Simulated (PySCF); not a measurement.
Here is a job for PySCF.
```python
from pyscf import gto, scf, dft

mol = gto.M(
    atom='''
C    -1.139456    0.253716   -0.272356
C     0.375661    0.320014   -0.091012
O     1.057546   -0.673674    0.339743
H    -1.481807    1.152141   -0.776477
H    -1.661404    0.151182    0.684314
H    -1.346193   -0.622051   -0.883455
H     0.611806    1.265735    0.437877
''',
    basis='3-21g',
    charge=0,
    spin=2,
    verbose=4,
)

mf = dft.UKS(mol)
mf.xc = 'blyp'
mf.kernel()
```

### Question
What does this run give for the dipole moment, total energy, HOMO energy, Mulliken (on the basis functions themselves) charges in atom order?

### Answer

```yaml
dipole_moment: 1.78 D
total_energy: -152.8041 Eh
HOMO energy: -2.64 eV
Mulliken (on the basis functions themselves) charges in atom order: C1 -0.58, C2 0.02, O3 -0.26, H4 0.21, H5 0.20, H6 0.22, H7 0.20
```

These values belong to triplet acetaldehyde (`spin=2`), an excited state: the molecule's ground state is a closed-shell singlet. The HOMO is the highest occupied spin-up level. The SCF solution isn't shown to be the lowest triplet.
